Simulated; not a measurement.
Mulliken charges of C2H5GaGe, SMILES `C#[C][GeH2][GaH2]` from ωB97M-V/def2-TZVPP (PBE0-D4/def2-TZVP geometry).

| atom | x (Å) | y (Å) | z (Å) | charge (e) |
| --- | --- | --- | --- | --- |
| C1 | 2.348 | -0.468 | -0.731 | -0.228 |
| C2 | 1.290 | 0.107 | -0.656 | -0.202 |
| Ge3 | -0.432 | 0.904 | -0.437 | -0.041 |
| Ga4 | -1.528 | -0.629 | 1.127 | 0.232 |
| H5 | 3.290 | -0.960 | -0.811 | 0.222 |
| H6 | -0.207 | 2.333 | 0.087 | 0.038 |
| H7 | -1.072 | 0.993 | -1.833 | 0.038 |
| H8 | -2.317 | -1.871 | 0.580 | -0.029 |
| H9 | -1.372 | -0.410 | 2.674 | -0.029 |

By hand: the dipole of these point charges (1 e Å = 4.8032 D).

Σ q r = (-0.344, -0.118, 0.238) e Å, of length 0.435 e Å = 2.09 D.

How does the dipole of the full density compare? (Estimate.)

Computed: (-0.099, -0.038, 0.071) e Å, 0.61 D; the point charges give 3.43 times that, at 2° from its direction.

Point charges leave out the atoms' own dipoles, such as those of lone pairs, and Mulliken's split depends on the basis, so the two needn't agree.

Wall times of runs on this molecule (9 atoms): PBE0-D4/def2-TZVPP single point, 2.7 s; B97M-V/def2-TZVPP single point, 8.5 s; PBE0-D4/def2-TZVP relaxation, 83 s; PBE0-D4/def2-TZVP vibrational analysis, 2 min. They ran on 4 threads of Arm Neoverse V2. The hosts were shared, so the times are rough. The program was a development build.
